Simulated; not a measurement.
Results of a calculation; reference values are marked as such.
Hs3+, configuration [Rn] 5f14 6d4 7s0.5 7p0.5 (fractional occupations, a model configuration).

Code: a radial shooting solver on a logarithmic mesh with Libxc functionals. Model: Dirac Kohn-Sham, PBE, spin-unpolarised, spherical densities, finite nucleus; open shells are shared between the two j in proportion to 2j + 1; Fermi nuclear charge, rms radius 5.97 fm (estimated from 0.836 A^(1/3) + 0.57 fm).

Energy parts (eV):
part                       energy
total                 -1166250.45
kinetic                1601175.26
electron-nucleus      -3167605.04
Hartree                 417912.14
exchange-correlation    -17732.82

Orbitals (lengths in bohr, moments of r in powers of bohr):
| orbital | occ. | eigenvalue (eV) | <1/r> | <r> | small-component weight |
|---|---|---|---|---|---|
| 1s1/2 | 2 | -173506.0 | 169.8 | 0.01052 | 1.88e-01 |
| 2s1/2 | 2 | -34655.05 | 44.90 | 0.04319 | 4.59e-02 |
| 2p1/2 | 2 | -33706.27 | 45.29 | 0.03386 | 4.64e-02 |
| 2p3/2 | 4 | -24874.32 | 27.52 | 0.04655 | 3.59e-02 |
| 3s1/2 | 2 | -9205.940 | 15.89 | 0.1139 | 1.61e-02 |
| 3p1/2 | 2 | -8747.216 | 15.89 | 0.1056 | 1.61e-02 |
| 3p3/2 | 4 | -6630.013 | 11.16 | 0.1282 | 1.30e-02 |
| 3d3/2 | 4 | -5910.189 | 11.06 | 0.1095 | 1.29e-02 |
| 3d5/2 | 6 | -5531.907 | 10.30 | 0.1158 | 1.22e-02 |
| 4s1/2 | 2 | -2591.402 | 6.783 | 0.2447 | 6.19e-03 |
| 4p1/2 | 2 | -2369.948 | 6.698 | 0.2404 | 6.11e-03 |
| 4p3/2 | 4 | -1775.880 | 5.086 | 0.2822 | 4.91e-03 |
| 4d3/2 | 4 | -1429.813 | 4.917 | 0.2741 | 4.69e-03 |
| 4d5/2 | 6 | -1330.196 | 4.648 | 0.2855 | 4.43e-03 |
| 4f5/2 | 6 | -874.9849 | 4.427 | 0.2655 | 4.08e-03 |
| 4f7/2 | 8 | -846.1457 | 4.326 | 0.2708 | 3.97e-03 |
| 5s1/2 | 2 | -666.0788 | 3.118 | 0.4883 | 2.28e-03 |
| 5p1/2 | 2 | -569.4516 | 3.013 | 0.4981 | 2.17e-03 |
| 5p3/2 | 4 | -404.8910 | 2.387 | 0.5824 | 1.69e-03 |
| 5d3/2 | 4 | -263.9010 | 2.177 | 0.6224 | 1.46e-03 |
| 5d5/2 | 6 | -240.1454 | 2.066 | 0.6490 | 1.36e-03 |
| 6s1/2 | 2 | -136.3966 | 1.349 | 1.026 | 6.26e-04 |
| 6p1/2 | 2 | -103.7830 | 1.235 | 1.107 | 5.36e-04 |
| 5f5/2 | 6 | -77.5814 | 1.651 | 0.7911 | 9.14e-04 |
| 5f7/2 | 8 | -73.0776 | 1.607 | 0.8113 | 8.75e-04 |
| 6p3/2 | 4 | -72.7682 | 0.9712 | 1.342 | 3.66e-04 |
| 6d3/2 | 1.6 | -36.2349 | 0.7315 | 1.746 | 2.09e-04 |
| 7s1/2 | 0.5 | -33.9017 | 0.5409 | 2.375 | 1.22e-04 |
| 6d5/2 | 2.4 | -33.7004 | 0.6891 | 1.843 | 1.87e-04 |
| 7p1/2 | 0.166667 | -26.1186 | 0.4687 | 2.718 | 9.35e-05 |
| 7p3/2 | 0.333333 | -21.4224 | 0.3911 | 3.215 | 6.98e-05 |

The highest occupied level is 7p3/2 at -21.422 eV. The electron density at the nucleus is 2.46e+07 e/bohr^3.

Timing: the calculation behind this took 0.29 s on one thread (processor not recorded).
